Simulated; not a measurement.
Reactions of CH₉NO₂Si₂, SMILES `CO[SiH](N)O[SiH3]`.

Gas-phase electronic energies from the program, PBE0-D4/def2-TZVP geometries. CBS: MP2 limit from def2 TZ/QZ plus the TZ coupled-cluster correction, frozen cores. Functionals use def2-TZVPP. def2 core potentials past Kr. For Br, Ge, In, Se, W outer-core shells are correlated without core-valence functions, which leaves a few kJ/mol of doubt a bond. Scalar relativity is left out up to krypton. One conformer a species, not always the lowest.

```tsv
reaction	B2PLYP (eV)	r2SCAN-D4 (eV)	CCSD/CBS(def2) (eV)	CCSD(T)/CBS(def2) (eV)
`CO[SiH](N)O[SiH3]` + `[SiH3][AlH][Br]` → `CO[SiH](Br)O[SiH3]` + `[NH2][AlH][SiH3]`	0.34	0.32	0.36	0.33
`CO[SiH](N)O[SiH3]` + `[CH3][W](=[S])(=[S])[Cl]` → `CO[SiH](Cl)O[SiH3]` + `[CH3][W]([NH2])(=[S])=[S]`	0.05	0.00	-0.04	-0.01
`CO[SiH](N)O[SiH3]` + `OC(O)=[Se]` → `OC(=[Se])O[SiH3]` + `CO[SiH](N)O`	0.25	0.25	0.24	0.22
`CO[SiH](N)O[SiH3]` + `CO[SiH](C)N` → `CO[Si@@H](N)[Si@@H](N)OC` + `CO[SiH3]`	2.71	2.68	2.80	2.75
`CO[SiH](N)O[SiH3]` + `C=C[SiH3]` → `N[SiH2]O[SiH3]` + `C=C([SiH3])OC`	1.68	1.64	1.78	1.74
`CO[SiH](N)O[SiH3]` + `C[O][GeH]([NH2])[Cl]` → `N[SiH](N)O[SiH3]` + `C[O][GeH]([Cl])[O]C`	0.17	0.15	0.19	0.17
`CO[SiH](N)O[SiH3]` + `CC(C)N` → `CO[SiH](N)N` + `CC(C)O[SiH3]`	0.72	0.69	0.76	0.74
`CO[SiH](N)O[SiH3]` + `N[SiH](F)[SiH2][SiH3]` → `CO[Si@@H](N)[Si@H](N)F` + `[SiH3]O[SiH2][SiH3]`	0.56	0.58	0.57	0.57
`CO[SiH](N)O[SiH3]` + `[CH3][In]([F])[SiH3]` → `N[SiH]([SiH3])O[SiH3]` + `C[O][In]([CH3])[F]`	1.39	1.37	1.40	1.35
`CO[SiH](N)O[SiH3]` + `OCB[SiH3]` → `CO[SiH](N)[SiH3]` + `OCBO[SiH3]`	-0.15	-0.13	-0.09	-0.12
```

Largest T1 diagnostic: 0.022, for `[CH3][W](=[S])(=[S])[Cl]`.

Wall times of runs on species here (6 to 20 atoms): PBE0-D4/def2-TZVPP single point (31 runs), 1.6 to 15 s each on 2 to 4 threads, plus one NVIDIA H100 GPU for 11 of the runs; PBE0-D4/def2-TZVP vibrational analysis (16 runs), 65 s to 4.1 min each on 2 to 4 threads, plus one NVIDIA H100 GPU for one of the runs. They ran on various AMD EPYC, Arm Neoverse and Intel Xeon processors (where recorded). Some hosts and some GPUs were shared, so the times are rough. The program was a development build.
